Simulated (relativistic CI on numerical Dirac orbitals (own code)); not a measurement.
Calculated at this level of theory: Dirac-Coulomb-Breit CI, KLI orbitals optimised for each configuration, QED by a radiative potential, unscaled Slater integrals (own radial code, finite nucleus).

The strongest absorption lines from the ground level of an ion, among the configurations computed and to levels below about 35600 eV (vacuum wavelength in nm, gf): 0.04317 (1.1), 0.04318 (1.1), 0.04562 (0.58), 0.04638 (0.55), 0.05993 (1.4), 0.06014 (2), 0.06014 (2.7), 0.13161 (0.56).

(1) Which ion is it?
A. Bh96+
B. Mc106+
C. Bh98+
D. Bh100+

Answers

(1) C. Bh98+ has 9 electrons and the ground level 2s²2p⁵ ²P°3/2; the strongest line goes to 2s²2p⁴3d ²D5/2. The pattern of lines fixes the number of electrons, and along that sequence the line energies rise steadily with the charge (about as its square where n changes within one kind of shell, about linearly where n is kept but much faster in heavy ions where fine structure, which grows about as Z⁴, sets the gap, and irregularly where shells cross), which fixes Z. Configurations outside the model, such as inner-shell arrays, can give stronger lines. At this charge energies of transitions that change n are usually good to better than 1 %, and those within a shell (Δn = 0) to a few per cent.

LS names give the leading component of a level, which can be under half, so a name can repeat, a term be missing and a line seem to break the LS rules.

Time and hardware: the run behind this needed 0.6 s (wall time) on one thread (processor not recorded).
